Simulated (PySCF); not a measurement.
Input for PySCF:
```python
from pyscf import gto, scf, dft

mol = gto.M(
    atom='''
C    -0.933878   -0.065412    0.013184
O    -0.952587   -1.261701    0.004908
O    -0.028036    0.834302    0.006372
C     1.384468    0.450471   -0.017018
H     1.943523    1.381171   -0.018539
H     1.612003   -0.142538    0.867617
H     1.585926   -0.129789   -0.916310
''',
    basis='cc-pvdz',
    charge=0,
    spin=1,
    verbose=3,
)

mf = dft.UKS(mol)
mf.xc = 'b3lyp5'
mf.grids.atom_grid = (99, 590)
mf.grids.prune = None
mf.kernel()
```

Task: What does this run give for the HOMO energy, number of basis functions, dipole moment, Mulliken (on the basis functions themselves) charges in atom order?

Result: 
The HOMO energy is -5.68 eV and the number of basis functions is 71. The dipole moment comes out as 3.02 D. The Mulliken (on the basis functions themselves) charges in atom order is C1 0.09, O2 -0.17, O3 -0.18, C4 0.10, H5 0.05, H6 0.05, H7 0.05.

These values belong to the state on which the SCF converged, which isn't shown to be the lowest.
